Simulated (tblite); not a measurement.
Species: C2H8NSi (doublet state).
Structure used (GFN2-xTB), in Å, numbered top down from 1:
```
atom  x, y, z in Å
C1     1.7877    0.2715    0.3399
C2     0.8374   -0.7806   -0.0539
N3    -0.3981   -0.1741   -0.5579
Si4   -1.6982    0.3167    0.4590
H5     2.5386    0.6154   -0.3464
H6     1.5340    0.9094    1.1659
H7     1.2539   -1.4223   -0.8368
H8     0.5522   -1.4035    0.7985
H9    -0.2110    0.3899   -1.3749
H10   -2.7506    0.7009   -0.4786
H11   -1.4184    1.4401    1.3674
H12   -2.0264   -0.8640    1.2566
```

Calculated harmonic vibrations of the isolated species, GFN2-xTB (tblite), most abundant isotopes, no scaling. This tight-binding method is rough: wavenumbers can miss measured ones by several per cent, in bad cases by 10 to 20. Modes of hydrogen on silicon can be 10 to 20 % off. One conformer, not necessarily the lowest. Open shells enter through the occupations alone, without spin polarisation, and single modes of such species can be off by tens of per cent.

Harmonic wavenumbers (cm⁻¹): 74.2, 124.0, 146.1, 282.9, 350.3, 530.5, 559.8, 592.2, 602.8, 745.0, 767.9, 815.6, 820.3, 841.8, 1066.7, 1070.4, 1120.9, 1206.4, 1291.6, 1348.8, 1401.9, 1466.9, 2177.5, 2265.8, 2276.5, 2932.1, 2940.3, 3119.1, 3160.8, 3428.1.

A = 14320, B = 3106, C = 2886 MHz; mass 74.043 u (most abundant isotopes); point group C1, symmetry number 1; spin multiplicity 2.

Problem. What is the zero-point energy?

Solution. Half the sum of the wavenumbers: 19764 cm⁻¹ = 236.43 kJ/mol.

Problem. What is S at 500 K and 1 bar for an ideal gas of classical rigid rotors and harmonic oscillators?

Solution. Translation 173.29, rotation 112.43, vibration 117.42, spin (R ln 2) 5.76: S = 408.9 J/(mol K).

Problem. And Cp and H(500 K) − H(0)?

Solution. Cp = 154.91 J/(mol K), of which vibrations give 121.65 (their classical limit is 30 R = 249.4); H(500 K) − H(0) = 47.87 kJ/mol without the zero-point energy, 31.24 from vibrations.

Problem. Blend soft modes into free rotors: weight 1/[1 + (100 cm⁻¹/ν̃)⁴] for the oscillator and the rest for a rotor with moment μB/(μ + B), μ = h/(8π²ν), B = 10⁻⁴⁴ kg m². What vibrational entropy results?

Solution. 111.28 J/(mol K) in place of 117.42, which changes −T·S at 500 K by +3.07 kJ/mol.

Problem. How do the functions run with temperature in this model?

Solution. 
| T (K) | S (J/(mol K)) | Cp (J/(mol K)) | H − H(0) (kJ/mol) | G − H(0) (kJ/mol) | ln q(vib) |
| --- | --- | --- | --- | --- | --- |
| 100 | 255.3 | 57.6 | 4.43 | -21.10 | 0.76 |
| 200 | 302.6 | 82.7 | 11.40 | -49.12 | 2.15 |
| 300 | 341.4 | 110.3 | 21.05 | -81.36 | 3.60 |
| 800 | 491.6 | 196.7 | 101.15 | -292.14 | 10.98 |
| 1000 | 537.6 | 215.3 | 142.45 | -395.16 | 13.70 |

q(vib) and H(0) count from the zero-point level.

Hindered rotation and anharmonicity are outside this model. Other conformers, if any are populated, would add a mixing term that is left out. The structure is chiral; the term R ln 2 for an equal mix with its mirror image is left out.

Hardware: an Arm Neoverse V2 with one thread, no GPU, on a shared host. Cost: 0.17 s wall. The figure is for the frequency step alone.
